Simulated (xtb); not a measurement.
I₂In, charge +1, singlet, from a rough starting geometry (GFN-xTB shapes and energies of metal compounds can be far from the true ones).

Here is a job for xtb.
```
$ xtb mol.xyz --gfn 2 --chrg 1 --opt vtight --json

# file mol.xyz
3

In    -0.00712524    -0.01923187     0.01584154
I     -0.18421771     2.14519045    -1.72380290
I      0.19010083    -2.12739379     1.61359052
```

What does this run give for the HOMO-LUMO gap, total energy at the end of the optimisation?


The HOMO-LUMO gap is 1.54 eV. The total energy at the end of the optimisation is -8.4766 Eh.
